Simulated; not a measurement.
Program: an electronic-structure code.

input.yaml

```yaml
crystal:
  periodic: [false, false, false]
  atoms:
    - { symbol: B, position_ang: [0.019042, -0.830086, 0.043598] }
    - { symbol: "N", position_ang: [0.07988, -1.432403, 1.318262] }
    - { symbol: H, position_ang: [-0.627784, -2.04906, 1.644581] }
    - { symbol: H, position_ang: [0.801309, -1.266936, 1.984012] }
    - { symbol: "N", position_ang: [1.005956, 0.070312, -0.425285] }
    - { symbol: H, position_ang: [1.836843, 0.300181, 0.073162] }
    - { symbol: H, position_ang: [0.97732, 0.45262, -1.342308] }
    - { symbol: H, position_ang: [-0.904977, -1.086463, -0.669262] }
    - { symbol: Si, position_ang: [-0.147726, 3.355266, 1.148701] }
    - { symbol: H, position_ang: [-1.348713, 2.753592, 0.543678] }
    - { symbol: H, position_ang: [-0.511659, 4.645955, 1.769307] }
    - { symbol: H, position_ang: [0.873754, 3.595938, 0.111304] }
    - { symbol: H, position_ang: [0.402257, 2.464085, 2.187149] }
basis:
  gaussian: { orbitals: "6-31G*" }
hamiltonian:
  xc: hf
neb:
  order_check: false
  images: 7
  f_tol: 0.03
  max_iterations: 8
  final_atoms:
    - { symbol: B, position_ang: [0.13500418, 0.6871658, -0.54659599] }
    - { symbol: "N", position_ang: [-0.13161349, -0.25103747, 2.3998] }
    - { symbol: H, position_ang: [-0.88776174, -0.90013692, 2.28999827] }
    - { symbol: H, position_ang: [0.70850584, -0.78432335, 2.52086108] }
    - { symbol: "N", position_ang: [1.45291061, 0.36292003, -0.86696556] }
    - { symbol: H, position_ang: [1.70364487, -0.48042723, -1.33434841] }
    - { symbol: H, position_ang: [2.23796333, 0.92834018, -0.63125621] }
    - { symbol: H, position_ang: [-0.71030695, -0.08684939, -0.88787109] }
    - { symbol: Si, position_ang: [-0.3455449, 2.43837885, 0.3744723] }
    - { symbol: H, position_ang: [-1.58773381, 2.35716628, 1.17609037] }
    - { symbol: H, position_ang: [0.7413291, 2.92235496, 1.26437125] }
    - { symbol: H, position_ang: [-0.56759726, 3.52356792, -0.62125593] }
    - { symbol: H, position_ang: [-0.29329779, 0.25588133, 3.24959893] }
  initial_path:
    images:
      - { positions_ang: [[0.019042, -0.830086, 0.043598], [0.07988, -1.432403, 1.318262], [-0.627784, -2.04906, 1.644581], [0.801309, -1.266936, 1.984012], [1.005956, 0.070312, -0.425285], [1.836843, 0.300181, 0.073162], [0.97732, 0.45262, -1.342308], [-0.904977, -1.086463, -0.669262], [-0.147726, 3.355266, 1.148701], [-1.348713, 2.753592, 0.543678], [-0.511659, 4.645955, 1.769307], [0.873754, 3.595938, 0.111304], [0.402257, 2.464085, 2.187149]] }
      - { positions_ang: [[0.02374965, -0.61657731, 0.02278671], [0.06548801, -1.09012968, 1.45326757], [-0.68281884, -1.63474798, 1.82509177], [0.82194833, -0.89607413, 2.09020662], [1.10083769, 0.08037811, -0.51907886], [1.84989848, 0.03103924, -0.21742469], [1.18387301, 0.60366066, -1.26473946], [-0.92547236, -0.81182377, -0.66300724], [-0.19341308, 3.03982455, 1.05221448], [-1.43672345, 2.68935134, 0.52286285], [-0.41633867, 4.00903682, 1.8792272], [0.80539408, 3.45453267, 0.11853397], [0.25907914, 2.11453048, 2.08695808]] }
      - { positions_ang: [[0.02845731, -0.40306862, 0.00197541], [0.05109603, -0.74785635, 1.58827314], [-0.73785367, -1.22043596, 2.00560253], [0.84258766, -0.52521227, 2.19640124], [1.19571938, 0.09044423, -0.61287272], [1.86295395, -0.23810253, -0.50801138], [1.39042601, 0.75470133, -1.18717092], [-0.94596771, -0.53718455, -0.65675248], [-0.23910015, 2.7243831, 0.95572796], [-1.52473391, 2.62511068, 0.5020477], [-0.32101833, 3.37211864, 1.98914741], [0.73703417, 3.31312734, 0.12576394], [0.11590128, 1.76497596, 1.98676715]] }
      - { positions_ang: [[0.03316496, -0.18955994, -0.01883588], [0.03670404, -0.40558303, 1.72327872], [-0.79288851, -0.80612393, 2.1861133], [0.86322698, -0.1543504, 2.30259586], [1.29060107, 0.10051034, -0.70666658], [1.87600943, -0.50724429, -0.79859807], [1.59697902, 0.90574199, -1.10960238], [-0.96646307, -0.26254532, -0.65049772], [-0.28478723, 2.40894165, 0.85924145], [-1.61274436, 2.56087003, 0.48123255], [-0.225698, 2.73520046, 2.09906761], [0.66867425, 3.171722, 0.13299391], [-0.02727658, 1.41542144, 1.88657623]] }
      - { positions_ang: [[0.03787261, 0.02394875, -0.03964717], [0.02231206, -0.06330971, 1.85828429], [-0.84792335, -0.39181191, 2.36662407], [0.88386631, 0.21651146, 2.40879048], [1.38548275, 0.11057645, -0.80046044], [1.8890649, -0.77638606, -1.08918476], [1.80353203, 1.05678266, -1.03203383], [-0.98695842, 0.01209391, -0.64424296], [-0.3304743, 2.0935002, 0.76275493], [-1.70075482, 2.49662937, 0.46041741], [-0.13037767, 2.09828229, 2.20898781], [0.60031434, 3.03031667, 0.14022389], [-0.17045445, 1.06586693, 1.78638531]] }
      - { positions_ang: [[0.0621555, 0.18975301, -0.16638438], [-0.01616933, -0.11024165, 1.99366322], [-0.85788295, -0.51889316, 2.34746762], [0.84002619, -0.03369724, 2.43680813], [1.40233972, 0.17366235, -0.81708672], [1.84270989, -0.70239635, -1.15047567], [1.91213985, 1.02467204, -0.93183943], [-0.91779555, -0.01264192, -0.70515], [-0.33424195, 2.17971986, 0.66568427], [-1.67249957, 2.46176359, 0.63933565], [0.08754903, 2.30430046, 1.97283367], [0.30833644, 3.15362948, -0.05014607], [-0.20116528, 0.86337053, 2.15218871]] }
      - { positions_ang: [[0.0864384, 0.35555727, -0.29312158], [-0.05465072, -0.15717359, 2.12904214], [-0.86784254, -0.64597441, 2.32831117], [0.79618608, -0.28390594, 2.46482578], [1.41919668, 0.23674824, -0.833713], [1.79635489, -0.62840664, -1.21176659], [2.02074768, 0.99256142, -0.83164502], [-0.84863269, -0.03737774, -0.76605703], [-0.3380096, 2.26593953, 0.56861362], [-1.64424431, 2.42689782, 0.81825389], [0.30547572, 2.51031862, 1.73667953], [0.01635854, 3.2769423, -0.24051602], [-0.23187612, 0.66087413, 2.51799212]] }
      - { positions_ang: [[0.11072129, 0.52136154, -0.41985878], [-0.0931321, -0.20410553, 2.26442107], [-0.87780214, -0.77305566, 2.30915472], [0.75234596, -0.53411465, 2.49284343], [1.43605365, 0.29983414, -0.85033928], [1.74999988, -0.55441693, -1.2730575], [2.12935551, 0.9604508, -0.73145062], [-0.77946982, -0.06211356, -0.82696406], [-0.34177725, 2.35215919, 0.47154296], [-1.61598906, 2.39203205, 0.99717213], [0.52340241, 2.71633679, 1.50052539], [-0.27561936, 3.40025511, -0.43088598], [-0.26258695, 0.45837773, 2.88379552]] }
      - { positions_ang: [[0.13500418, 0.6871658, -0.54659599], [-0.13161349, -0.25103747, 2.3998], [-0.88776174, -0.90013692, 2.28999827], [0.70850584, -0.78432335, 2.52086108], [1.45291061, 0.36292003, -0.86696556], [1.70364487, -0.48042723, -1.33434841], [2.23796333, 0.92834018, -0.63125621], [-0.71030695, -0.08684939, -0.88787109], [-0.3455449, 2.43837885, 0.3744723], [-1.58773381, 2.35716628, 1.17609037], [0.7413291, 2.92235496, 1.26437125], [-0.56759726, 3.52356792, -0.62125593], [-0.29329779, 0.25588133, 3.24959893]] }
  spring: -5.0
```

Launched with:

```bash
$ dft run input.yaml --threads 1 --pin off --max-ram 2048MiB --backend cpu --events-out ev --progress --plain --runs-dir out
```

Q: Does this input run?

A: The input was rejected before any iteration.

```
Error: invalid value for `neb.spring`: must be finite and > 0; got -5 eV/Å²
```

Cost: the run behind this (13 atoms in its input) lasted 0.03 s of wall time on one thread of Arm Neoverse V1. The host was shared with other jobs. The program was a development build.
